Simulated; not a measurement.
Species: the astatine ion At+. Configuration: [Hg] 6p4.

Calculated with a radial shooting solver on a logarithmic mesh with Libxc functionals: scalar-relativistic Kohn-Sham, PBEsol, spin-polarised, spherical densities, point nucleus; open shells are filled with parallel spins first (spin-orbit coupling, left out, can overturn this in heavy ions); hard spherical wall at 6 bohr.

Energy parts (hartree):
total: -22861.6182
kinetic: 26134.6580
electron-nucleus: -57282.7723
Hartree: 8691.4877
exchange-correlation: -404.9916

Orbitals (lengths in bohr, moments of r in powers of bohr; r(90%) holds 90 % of the orbital's charge):
\begin{tabular}{lrrrrr}
orbital & occ. & eigenvalue (hartree) & r(90%) & <r> & <1/r> \\ \hline
1s up & 1 & -3525.040 & 0.0281 & 0.01528 & 107.4 \\
1s down & 1 & -3525.038 & 0.0281 & 0.01528 & 107.4 \\
2s up & 1 & -639.3168 & 0.100 & 0.06429 & 25.24 \\
2s down & 1 & -639.3161 & 0.100 & 0.06429 & 25.24 \\
2p up & 3 & -543.6578 & 0.0961 & 0.05884 & 21.86 \\
2p down & 3 & -543.6567 & 0.0961 & 0.05884 & 21.86 \\
3s up & 1 & -156.2171 & 0.243 & 0.1659 & 9.343 \\
3s down & 1 & -156.2162 & 0.243 & 0.1659 & 9.343 \\
3p up & 3 & -129.0902 & 0.252 & 0.1685 & 8.371 \\
3p down & 3 & -129.0892 & 0.252 & 0.1685 & 8.371 \\
3d up & 5 & -102.7281 & 0.237 & 0.1528 & 7.833 \\
3d down & 5 & -102.7272 & 0.237 & 0.1528 & 7.833 \\
4s up & 1 & -37.02062 & 0.520 & 0.3633 & 4.042 \\
4s down & 1 & -37.01914 & 0.520 & 0.3633 & 4.042 \\
4p up & 3 & -28.13965 & 0.562 & 0.3886 & 3.612 \\
4p down & 3 & -28.13806 & 0.562 & 0.3885 & 3.612 \\
4d up & 5 & -18.26758 & 0.604 & 0.4065 & 3.255 \\
4d down & 5 & -18.26580 & 0.604 & 0.4065 & 3.255 \\
4f up & 7 & -7.46478 & 0.657 & 0.4178 & 2.883 \\
4f down & 7 & -7.46281 & 0.657 & 0.4178 & 2.883 \\
5s up & 1 & -7.17121 & 1.12 & 0.7882 & 1.744 \\
5s down & 1 & -7.16710 & 1.12 & 0.7882 & 1.744 \\
5p up & 3 & -4.60801 & 1.28 & 0.8951 & 1.499 \\
5p down & 3 & -4.60387 & 1.28 & 0.8947 & 1.500 \\
5d up & 5 & -1.77321 & 1.67 & 1.124 & 1.169 \\
5d down & 5 & -1.76385 & 1.66 & 1.119 & 1.173 \\
6s up & 1 & -1.03380 & 2.77 & 1.926 & 0.6688 \\
6s down & 1 & -0.99036 & 2.76 & 1.913 & 0.6757 \\
6p up & 3 & -0.54221 & 3.52 & 2.423 & 0.5190 \\
6p down & 1 & -0.49147 & 3.55 & 2.431 & 0.5190 \\
7s up & 0 & -0.08363 & 4.82 & 3.605 & 0.3565 \\
6d up & 0 & -0.07637 & 4.52 & 3.274 & 0.3698 \\
7s down & 0 & -0.05503 & 4.84 & 3.634 & 0.3518 \\
6d down & 0 & -0.03518 & 4.57 & 3.323 & 0.3617 \\
5f up & 0 & 0.12074 & 4.50 & 3.079 & 0.3907 \\
5f down & 0 & 0.16102 & 4.56 & 3.125 & 0.3862 \\
\end{tabular}

The highest occupied level is 6p down at -13.374 eV. The density falls to 0.001 e/bohr^3 at r = 4.26 bohr. Spin moment in Bohr magnetons: 2. The pressure on the wall is 1.35 GPa.

Time and hardware: the run behind this took 0.43 s of wall time on one thread (processor not recorded).
